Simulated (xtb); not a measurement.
C₃H₉SeSi (SMILES C[Si](C)(C)[Se]), doublet, geometry from GFN2-xTB, atoms displaced at random by about 0.06 Å a coordinate; GFN2-xTB (xtb 6.7.1).

A correct input:

Here is a job for xtb.
```
$ xtb mol.xyz --gfn 2 --chrg 0 --uhf 1 --opt --json

# file mol.xyz
14

C     -0.74253126     1.34009519    -1.58442501
Si    -0.09947443    -0.31132635    -0.96051728
C      1.42453414    -0.99135581    -1.66273396
C     -1.64426689    -1.54989637    -0.67661231
Se     0.34695409     0.43019903     1.46497173
H     -1.06310529     1.23086981    -2.74482440
H     -1.57829186     1.80781337    -1.07603416
H     -0.12126637     2.08095630    -1.77603188
H      1.66855139    -1.87323011    -1.11817773
H      1.11160498    -1.28729475    -2.71880443
H      2.27462263    -0.11559751    -1.57494880
H     -1.77828017    -1.79659740    -1.61367243
H     -2.37998506    -1.11359121    -0.16687810
H     -1.27696372    -2.23902593    -0.22374256
```

It converges to -15.90412 Eh.

Edit:
```diff
-$ xtb mol.xyz --gfn 2 --chrg 0 --uhf 1 --opt --json
+$ xtb mol.xyz --gfn 3 --chrg 0 --uhf 1 --opt --json
```

Problem. What does the program do after this edit?

Solution. --gfn 3 names no method. The program accepts it and gives the same energy as the correct input, -15.90412 Eh, so here the slip does no harm.

Edit:
```diff
-$ xtb mol.xyz --gfn 2 --chrg 0 --uhf 1 --opt --json
+$ xtb mol.xyz --gfn 2 --chrg 0 --uhf 1 --opt --cycles 2 --json
```

Problem. Predict the outcome of the edited job.

Solution. --cycles 2 stops the optimiser early. The run doesn't converge: `*** FAILED TO CONVERGE GEOMETRY OPTIMIZATION IN 2 ITERATIONS ***`.

Edit:
```diff
-$ xtb mol.xyz --gfn 2 --chrg 0 --uhf 1 --opt --json
+$ xtb mol.xyz --gfn 2 --chrg 0 --uhf 1 --opt --charge=0 --json
```

Problem. What does the program do after this edit?

Solution. An option is misspelt. The program ignores the option; the run is otherwise unchanged.
